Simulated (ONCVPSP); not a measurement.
# Configuration tests for Cm (ONCV)

curium, optimised norm-conserving Vanderbilt (ONCV), made with ONCVPSP 4.0.1 (LDA (Perdew-Wang 92), fully relativistic). Core [Xe] 4f14, reference 5d10 5f7 6s2 6p6 6d1 7s1.75 7p0.25. Waves: 6s+7s: rc 2.30 bohr, ncon 4, nbas 7, qcut 6.5 1/bohr, 3 projectors, debl 1.4 Ha; 6p+7p: rc 2.25 bohr, ncon 4, nbas 7, qcut 5.6 1/bohr, 3 projectors, debl 1.9 Ha; 5d+6d: rc 1.35 bohr, ncon 4, nbas 9, qcut 13.7 1/bohr, 3 projectors, debl 1.2 Ha; 5f: rc 1.60 bohr, ncon 4, nbas 8, qcut 12 1/bohr, 2 projectors, debl 1 Ha. Local part: polynomial inside 0.95 bohr (lpopt 3, dvloc0 4 Ha). Core correction: Teter function, parameters optimised by the program.

Open shells are filled in proportion to 2j + 1.

Energies are relative to the spin-unpolarised reference configuration 5d10 5f7 6s2 6p6 6d1 7s1.75 7p0.25; without spin polarisation the order of configurations can differ from experiment.

| valence configuration | charge | ΔE all-electron (eV) | error AE − PS (meV) |
| --- | --- | --- | --- |
| 5d10 5f7 6s2 6p6 6d1 7s2 7p0 | 0 | -0.867 | 0.0 |
| 5d10 5f7 6s2 6p6 6d1 7s1 7p0 | +1 | 6.518 | -0.1 |
| 5d10 5f7 6s2 6p6 6d1 7s0 7p0 | +2 | 19.658 | -0.7 |
| 5d10 5f7 6s2 6p6 6d2 7s1 7p0 | 0 | 1.705 | -2.4 |

Note: ghosts flagged at negative energy: s at -164.3 eV; GHOST(+) flagged for p3/2 at 58.4 eV, p1/2 at 127.9 eV. A true bound ghost makes a file unfit for plane-wave use.

Timing: the ONCVPSP run behind this needed 21 s (wall time) on one thread (processor not recorded).
